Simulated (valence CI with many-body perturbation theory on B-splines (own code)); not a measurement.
## Sg⁴³⁺: calculated level list

Method: relativistic CI+MBPT: three valence electrons over a frozen Dirac-Fock core [Kr] 4d10 4f14, radial functions for each j: 9 s, 9 p, 8 d, 6 f, 3 g, 1 h, with the one-electron correlation potential Σ1, the two-electron term Σ2, the three-electron term Σ3, Breit, model QED; selected CI, second order for the rest, scaled by the run's own slope (own B-spline code, finite nucleus).

No measured spectrum was set against this ion. As an estimate, large intervals hold to a few tenths of a per cent, small ones and those within an open d or f shell to about a per cent. The list stops below the first excitations out of the core. The start configuration was taken from a lighter ion of the sequence.

Levels 1 to 7 of 7, with energies above the lowest level, (5s^2 5p1/2) J=1/2. "Leading %" is the weight of the configuration and term that name the level; weights of strongly mixed levels are sums over their largest components and can fall short, so below about 35 % the name and the second component can differ from the true leading terms, or belong to a minority configuration. In the jj column 3d3/2^4 stands for four electrons in 3d with j = 3/2.

```tsv
No.	Configuration	Term	J	E (cm⁻¹)	Leading %	g	Leading jj
1	5s2.5p	2P°	1/2	0	100	0.659	5s^2 5p1/2 (100 %)
2	5s.5p2	4P	1/2	797850	50	2.077	5s 5p1/2^2 (100 %)
3	5s2.5p	2P°	3/2	1517500	100	1.330	5s^2 5p3/2 (100 %)
4	5s.5p2	4P	3/2	2224600	88	1.632	5s 5p1/2 5p3/2 (100 %)
5	5s.5p2	2D	5/2	2281600	63	1.340	5s 5p1/2 5p3/2 (99 %)
6	5s.5p2	2D	3/2	2351300	59	1.018	5s 5p1/2 5p3/2 (98 %)
7	5s.5p2	2P	1/2	2356600	68	1.290	5s 5p1/2 5p3/2 (99 %)
```

The ionisation energy to 5s2 1S_0 of the next ion comes out as 1859.8 eV. All 7 levels together are meant to be complete up to 2626700 cm⁻¹.

Timing: the run behind this took 83 s of wall time on one thread of Arm Neoverse V1. The host was shared with other jobs.
